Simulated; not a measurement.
Br3+, 32 electrons, occupied as [Ar] 3d10 4s2 4p2 (the NIST ground configuration). Method: Dirac Kohn-Sham, Wu-Cohen GGA, spin-unpolarised, spherical densities, point nucleus; open shells are shared between the two j in proportion to 2j + 1; computed with a radial shooting solver on a logarithmic mesh with Libxc functionals.

X-ray form factor f0, the Fourier transform of the density (f0(0) = 32):

sin(theta)/lambda (1/angstrom),f0 (electrons)
0.05,31.639
0.1,30.631
0.15,29.164
0.2,27.461
0.25,25.707
0.3,24.015
0.4,20.960
0.5,18.292
0.6,15.911
0.8,11.987
1,9.280
1.25,7.303
1.5,6.226
2,4.925

Cost: the run behind this took 0.14 s of wall time on one thread (processor not recorded).
